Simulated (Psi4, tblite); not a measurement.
Interaction energy at the lowest point of the other level's approach curve of weakly bound pairs, at GFN2-xTB and at SAPT0.

Values in kJ/mol, from Psi4 and tblite. Where two bases are given, the first is that of GFN2-xTB. SAPT0 is a level with its own limits. The orientations were chosen at GFN2-xTB, which favours that level's own wells.

```
system                                             basis  GFN2-xTB  SAPT0  GFN2-xTB − SAPT0
---------------------------------------  ---------------  --------  -----  ----------------
ClB(Cl)Cl.FF singlet                     — / jun-cc-pVDZ      -1.4   -0.4              -1.0
CC(C)=O.[SeH2] singlet                   — / jun-cc-pVDZ     -24.2  -10.2             -13.9
ClB(Cl)Cl.N#N singlet                    — / jun-cc-pVDZ      -4.1   -3.2              -0.9
C.C1CC1 singlet                          — / jun-cc-pVDZ      -3.2   -2.5              -0.7
C#C.O=C=O singlet                        — / jun-cc-pVDZ      -6.0   -8.1               2.1
[SiH3]Cl.c1ccccc1 singlet                — / jun-cc-pVDZ     -12.0   -6.4              -5.7
FC(F)F.c1ccsc1 singlet                   — / jun-cc-pVDZ      -5.5   -1.5              -4.1
CC.F singlet                             — / jun-cc-pVDZ      -7.6   -3.0              -4.6
CCl.F[Si](F)(F)F singlet                 — / jun-cc-pVDZ      -8.8   -6.3              -2.5
CC.O=C=S singlet                         — / jun-cc-pVDZ      -5.6   -3.0              -2.7
O=C=O.c1ccsc1 singlet                    — / jun-cc-pVDZ      -8.6   -7.7              -0.9
O=S=O.[SiH3][SiH3] singlet               — / jun-cc-pVDZ     -14.8   -4.5             -10.2
BrBr.O[SiH3] singlet                     — / jun-cc-pVDZ      -8.1   -0.9              -7.2
O[SiH3].c1cc[nH]c1 singlet               — / jun-cc-pVDZ     -20.0  -22.8               2.8
FC(F)(F)F.[CH3][Al]([CH3])[CH3] singlet  — / jun-cc-pVDZ      -5.7   -0.3              -5.4
```

The mean difference from SAPT0 is -3.7 kJ/mol (median -2.7) and the mean absolute one 4.3 kJ/mol (median 2.8); GFN2-xTB lies above in 2 and below in 13 of 15 cases. It is closest for C.C1CC1 singlet (-0.7), O=C=O.c1ccsc1 singlet (-0.9), ClB(Cl)Cl.N#N singlet (-0.9) and furthest off for CC(C)=O.[SeH2] singlet (-13.9), O=S=O.[SiH3][SiH3] singlet (-10.2), BrBr.O[SiH3] singlet (-7.2).
